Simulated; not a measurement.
All-electron atom: the arsenic ion As2+ in [Ar] 3d10 4s2 4p1.

Method: scalar-relativistic Kohn-Sham, r2SCAN, spin-polarised, spherical densities, finite nucleus; open shells are filled with parallel spins first; meta-GGA in the generalised Kohn-Sham scheme; Fermi nuclear charge, rms radius 4.0968 fm; computed with a radial shooting solver on a logarithmic mesh with Libxc functionals.

Energy parts (eV):
| part | energy |
|---|---|
| total | -61502.543 |
| kinetic | 62689.795 |
| electron-nucleus | -147593.179 |
| Hartree | 25670.004 |
| exchange-correlation | -2269.163 |

Orbitals (lengths in bohr, moments of r in powers of bohr; r(90%) holds 90 % of the orbital's charge):
| orbital | occ. | eigenvalue (eV) | <r> | <r^2> | <1/r> | r(90%) |
|---|---|---|---|---|---|---|
| 1s up | 1 | -11773.49 | 0.04550 | 0.002788 | 33.46 | 0.0813 |
| 1s down | 1 | -11773.41 | 0.04550 | 0.002788 | 33.46 | 0.0813 |
| 2s up | 1 | -1521.067 | 0.2025 | 0.04838 | 7.385 | 0.313 |
| 2s down | 1 | -1521.061 | 0.2025 | 0.04838 | 7.385 | 0.313 |
| 2p up | 3 | -1334.396 | 0.1772 | 0.03845 | 7.221 | 0.289 |
| 2p down | 3 | -1334.339 | 0.1772 | 0.03845 | 7.221 | 0.289 |
| 3s up | 1 | -217.2269 | 0.5971 | 0.4107 | 2.388 | 0.891 |
| 3s down | 1 | -217.1600 | 0.5972 | 0.4107 | 2.388 | 0.891 |
| 3p up | 3 | -158.7350 | 0.6163 | 0.4461 | 2.232 | 0.944 |
| 3p down | 3 | -158.6543 | 0.6163 | 0.4458 | 2.232 | 0.944 |
| 3d up | 5 | -62.9827 | 0.6754 | 0.5753 | 1.910 | 1.13 |
| 3d down | 5 | -62.8419 | 0.6730 | 0.5696 | 1.914 | 1.12 |
| 4s up | 1 | -34.6112 | 1.822 | 3.766 | 0.7188 | 2.68 |
| 4s down | 1 | -33.0530 | 1.807 | 3.707 | 0.7272 | 2.66 |
| 4p up | 1 | -23.3829 | 2.127 | 5.160 | 0.6069 | 3.16 |
| 4p down | 0 | -21.5973 | 2.089 | 4.967 | 0.6187 | 3.09 |

The highest occupied level is 4p up at -23.383 eV. The spin density at the nucleus is -0.7809 e/bohr^3 (1s -0.1606, 2s 0.0920, 3s 0.1747, 4s -0.8871). The electron density at the nucleus is 3.598e+04 e/bohr^3 (large components only). The density falls to 0.001 e/bohr^3 at r = 3.55 bohr. Spin moment in Bohr magnetons: 1. For comparison, the ionisation energy in NIST's Atomic Spectra Database is 28.35 eV (measured). In exact Kohn-Sham theory the highest level is minus the ionisation energy, but local and semilocal functionals leave it too shallow, through self-interaction and a potential that decays too fast; potentials with the right tail come closer.

Time and hardware: the calculation behind this took 0.14 s on one thread (processor not recorded).
